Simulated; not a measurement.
A set of 12 reactions (redistribution), with CCSD(T)/CBS values in kJ/mol:

```json
{"reaction": "`Cl[SiH2][SnH3]` + `C=C[SiH2][SiH2]S` → `C=C[SiH2][SiH2]Cl` + `S[SiH2][SnH3]`", "ΔE": "0.4"}
{"reaction": "`[OH][Ti]([OH])([OH])[OH]` + `CC(C)OB(O)F` → `CC(C)[O][Ti]([OH])([OH])[OH]` + `OB(O)F`", "ΔE": "-15.2"}
{"reaction": "`O[SiH](O)[GeH3]` + `CBC=[Se]` → `O[SiH2][GeH3]` + `CB(O)C=[Se]`", "ΔE": "-41.2"}
{"reaction": "`CCB(N)O` + `[F][MgH]` → `NB(O)F` + `C[CH2][MgH]`", "ΔE": "81.8"}
{"reaction": "`C[O][Sn][OH]` + `O[Si]Br` → `[OH][Sn][Br]` + `CO[Si]O`", "ΔE": "-81.8"}
{"reaction": "`CB(O)F` + `[SiH3]C[SiH2]I` → `CB(O)[SiH2]I` + `FC[SiH3]`", "ΔE": "299.1"}
{"reaction": "`C[Si](F)(F)[SnH3]` + `C[SiH2][GeH2][F]` → `F[Si](F)(F)[SnH3]` + `C[SiH2][GeH2][CH3]`", "ΔE": "-82.7"}
{"reaction": "`NB(F)Br` + `C=C1C[SiH2]1` → `NBBr` + `F/C=C1/C[SiH2]1`", "ΔE": "191.8"}
{"reaction": "`[SH][Al]([Cl])[Cl]` + `C[Si]N` → `[CH3][Al]([SH])[Cl]` + `N[Si]Cl`", "ΔE": "8.0"}
{"reaction": "`C[O][Sn][OH]` + `CB1CN1` → `C[O][Sn][CH3]` + `OB1CN1`", "ΔE": "13.8"}
{"reaction": "`BC(B)C` + `C[C](F)(Cl)[GeH3]` → `B[C](F)(Cl)[GeH3]` + `BC(C)C`", "ΔE": "28.5"}
{"reaction": "`O[SiH2][GaH][SiH3]` + `O[SiH2]/C=C/Cl` → `O[SiH2]/C=C\\[SiH2]O` + `[SiH3][GaH][Cl]`", "ΔE": "-186.0"}
```

Calculated with an electronic-structure code (gas phase, PBE0-D4/def2-TZVP geometries, no zero-point term in ΔE). CBS: MP2 limit from def2 TZ/QZ plus the TZ coupled-cluster correction, frozen cores. This one scheme is used for every species. Double bonds are as drawn, so ΔE can hold a change between cis and trans. Functionals use def2-TZVPP. B3LYP here is the variant with VWN-RPA as its local correlation; programs differ in this. Elements past krypton have def2 core potentials. For Br, Ga, Ge, I, Mg, Se, Sn, Ti outer-core shells are correlated without core-valence functions, which leaves a few kJ/mol of doubt a bond. Scalar relativity is left out up to krypton. One conformer a species, not always the lowest. Close contacts that the SMILES don't draw, and that count in the energies: Cl···B 2.11 Å in `B[C](F)(Cl)[GeH3]`.

Question: Give the mean, mean absolute and largest difference (level minus CCSD(T)/CBS, kJ/mol) for: PBE-D4, r2SCAN-D4, PBE0-D4, B3LYP-D4, ωB97X-V, ωB97M-V, PBE, r2SCAN, CCSD/def2-TZVPP, CCSD(T)/def2-TZVPP, HF/def2-QZVPP, SCS-MP2/def2-QZVPP, HF/CBS(def2), CCSD/CBS(def2). (Estimate.)

Answer: The calculation gave: 
| level | mean | mean absolute | largest |
| --- | --- | --- | --- |
| PBE-D4 | -1.5 | 9.9 | -25.1 |
| r2SCAN-D4 | 0.1 | 4.2 | 8.7 |
| PBE0-D4 | -1.7 | 5.7 | -11.9 |
| B3LYP-D4 | -1.6 | 4.2 | -12.9 |
| ωB97X-V | -0.5 | 4.1 | 11.3 |
| ωB97M-V | -0.9 | 3.6 | 7.9 |
| PBE | -1.5 | 10.8 | -25.7 |
| r2SCAN | 0.2 | 4.5 | 8.9 |
| CCSD/def2-TZVPP | -1.6 | 3.1 | -8.1 |
| CCSD(T)/def2-TZVPP | -2.0 | 2.2 | -8.0 |
| HF/def2-QZVPP | -1.4 | 9.3 | -20.3 |
| SCS-MP2/def2-QZVPP | 0.7 | 2.2 | 6.5 |
| HF/CBS(def2) | -1.3 | 9.2 | -20.5 |
| CCSD/CBS(def2) | 0.4 | 1.7 | 4.2 |

The largest T1 diagnostic in the set is 0.024, for `[OH][Ti]([OH])([OH])[OH]` (customary mark 0.02).

CCSD(T)/CBS is a level of theory with its own doubt, and the functionals carry their triple-zeta basis error, so these figures describe this set and don't rank the functionals.

Wall times of runs on species here (3 to 18 atoms): PBE-D4/def2-TZVPP single point (47 runs), 0.45 to 17 s each on 2 to 4 threads, plus one NVIDIA H100 GPU for 4 of the runs; B3LYP-D4/def2-TZVPP single point (47 runs), 0.55 to 33 s each on 2 to 4 threads, plus one NVIDIA H100 GPU for 4 of the runs; wB97X-V/def2-TZVPP single point (47 runs), 1.3 to 30 s each on 2 to 4 threads, plus one NVIDIA H100 GPU for 4 of the runs; MP2/def2-QZVPP single point (41 runs), 3.3 to 57 s each on 2 to 4 threads, plus one NVIDIA H100 GPU for 6 of the runs; PBE0-D4/def2-TZVP relaxation (47 runs), 2.3 s to 3.7 min each on 2 to 4 threads, plus one NVIDIA H100 GPU for 7 of the runs; PBE0-D4/def2-TZVP vibrational analysis (33 runs), 5.5 s to 5.3 min each on 2 to 4 threads, plus one NVIDIA H100 GPU for one of the runs. They ran on various AMD EPYC, Arm Neoverse and Intel Xeon processors (where recorded). Some hosts and some GPUs were shared, so the times are rough. The program was a development build.
